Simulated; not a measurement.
C6H15InO, SMILES `C[CH](C)[In]([OH])[CH](C)C`, 23 atoms. The species carries charge 0 and has multiplicity 1. Correlated methods include outer-core shells of In, which these sets cover unevenly. In: def2 effective core potential. Hardware: A = 4 threads of an AMD EPYC 7R13 on a shared host; B = 4 threads of an AMD EPYC 7R13 on a shared host and a share of an NVIDIA H100 80 GB. Correlated methods freeze the cores.

Problem. How many basis functions does each run have, and how long does it take? RKS ωB97M-V/def2-TZVPP energy and forces [B]; RKS ωB97M-V/def2-SVP energy [A]; RKS r2SCAN0-D4/def2-TZVPP energy [B]; RKS PBE0-D4/def2-TZVP relaxation (68 steps) [B]; RKS ωB97M-V/def2-QZVPP energy [B]; RKS BHLYP-D4/def2-TZVPP energy [B]; RKS HSE06 (plane-wave form)-D4/def2-TZVPP energy [B]; direct RPA on PBE orbitals/def2-TZVPP energy [B]; RKS PBE0-D4/def2-SVP energy [A]; RHF-CCSD(T)/def2-SVP energy [B]; RKS PBE0-D4/def2-QZVPP energy [B]; RHF-MP2/def2-QZVPP energy [B]. (Estimate.)

Solution. The program gave: Other jobs shared the machine, so times are rough.

| level | job | functions | wall time | peak host memory (GiB) |
| --- | --- | --- | --- | --- |
| RKS PBE0-D4/def2-SVP | energy [A] | 199 | 3.4 s | 1.3 |
| RKS HSE06 (plane-wave form)-D4/def2-TZVPP | energy [B] | 477 | 4.1 s | 1.3 |
| RKS PBE0-D4/def2-QZVPP | energy [B] | 931 | 4.3 s | 1.5 |
| RHF-CCSD(T)/def2-SVP | energy [B] | 199 | 4.5 s | 1.3 |
| direct RPA on PBE orbitals/def2-TZVPP | energy [B] | 477 | 4.8 s | 2.5 |
| RKS BHLYP-D4/def2-TZVPP | energy [B] | 477 | 5.5 s | 1.3 |
| RKS r2SCAN0-D4/def2-TZVPP | energy [B] | 477 | 6.5 s | 1.3 |
| RKS ωB97M-V/def2-TZVPP | energy and forces [B] | 477 | 7 s | 1.3 |
| RKS ωB97M-V/def2-QZVPP | energy [B] | 931 | 7 s | 1.6 |
| RHF-MP2/def2-QZVPP | energy [B] | 931 | 8.5 s | 1.6 |
| RKS ωB97M-V/def2-SVP | energy [A] | 199 | 10 s | 1.3 |
| RKS PBE0-D4/def2-TZVP | relaxation (68 steps) [B] | 357 | 2 min | 1.1 |
